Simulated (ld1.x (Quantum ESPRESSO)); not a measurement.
## Building the RRKJ potential for Pu (LDA (PZ), scalar-relativistic).

ld1.x (Quantum ESPRESSO) 7.5 input, shortened:

```
&input
   title='Pu', zed=94., rel=1, dft='PZ', iswitch=3,
   config='[Rn] 5f6 6d0.5 7s1.5 7p0'
 /
 &inputp
   pseudotype=2, tm=.false., rho0=0.005, lloc=-1, rcloc=1.85,
   nlcc=.true., new_core_ps=.true., rcore=1.25
 /
4
6S  1  0   2.00   0.00  1.65  1.65  0.0
6P  2  1   6.00   0.00  2.60  2.60  0.0
6D  3  2   0.50   0.00  3.75  3.75  0.0
5F  4  3   6.00   0.00  1.80  1.80  0.0
 &test
   configts(1)='5f6 6s2 6p6 6d0.5 7s1.5 7p0'
 /
```

Occupied shells without a wave of their own: 7s. They enter only through the test configuration that unscreens the potential, and ld1.x also counts them in the model core charge.

- Cutoffs needed: 70 Ry and 100 Ry (the cutoffs (Ry, on a coarse ladder) from which the occupation-weighted sum of valence levels, in a spherical-Bessel basis at the reference potential, stays within 10 and 1 mRy of its value at 400 Ry)
- Ghost test: no extra level below or beside the all-electron valence levels (s, p, d, f tested) (spherical-Bessel basis up to 400 Ry, 20 bohr box)
- Largest excitation error: -753 meV (all-electron minus pseudo) for 5f6 6s2 6p6 6d0 7s0 7p0, out of 7 test configurations

ld1.x takes every shell without a wave as core, so the model core holds the 7s electrons as well and exchange and correlation see them twice. This cancels in the reference configuration, but the file is broken for other ones, and its errors say nothing about a proper core correction.

Run time: the run behind this took 3.9 s of wall time on one thread (processor not recorded).
